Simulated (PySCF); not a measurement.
States of one metal complex from SC-NEVPT2 in the d shell, PySCF, above the ground state:

```
2S+1  degeneracy  energy / cm⁻¹  f (electric dipole)
   4           1              0                    –
   4           1            138                    0
   4           1           2136                    0
   4           1           2361                    0
   4           1           4690                    0
   4           1           7226                    0
   4           1           8756                    0
   2           1          12305                    –
   2           1          15255                    –
   2           1          15394                    –
   2           1          15726                    –
   2           1          16349                    –
```

Task: Which of these complexes, all computed at model or optimised geometries, gave the data?
A. Co(NH2)2 (d7, linear)
B. [Ni(NCH)3]3+ (d7, trigonal planar)
C. [V(NCH)4]2+ (d3, tetrahedral)
D. [TcBr6]2- (d3, octahedral)

Result: A. Co(NH2)2 (d7, linear) has 4B2g, then 4B3g at 138, 4B1g at 2136 cm⁻¹ (NEVPT2). The others: [Ni(NCH)3]3+ (d7, trigonal planar) has 4A2', then 4E'' at 3214, 4E' at 10604 cm⁻¹ (NEVPT2); [V(NCH)4]2+ (d3, tetrahedral) has 4T1, then 4T2 at 5185, 2E at 7608 cm⁻¹ (NEVPT2); [TcBr6]2- (d3, octahedral) has 4A2g, then 2Eg at 11974, 2T1g at 12356 cm⁻¹ (NEVPT2).

The d shell alone is too small an active space for [TcBr6]2- (an active orbital has only 0.54 squared overlap with the free ion's shell): its levels, fitted parameters, g values and moments show what this model gives and aren't sound predictions.

On Co(NH2)2: 4B3g (138 cm⁻¹) lies within 300 cm⁻¹ of 4B2g at NEVPT2 level, inside the method's error: their order is undecided.

Cost: 4 timed runs behind this (inputs of 7 to 13 atoms) needed 4.1 s to 2.1 min of wall time each, on one thread of various Arm Neoverse processors. The hosts were shared, so the times are rough.
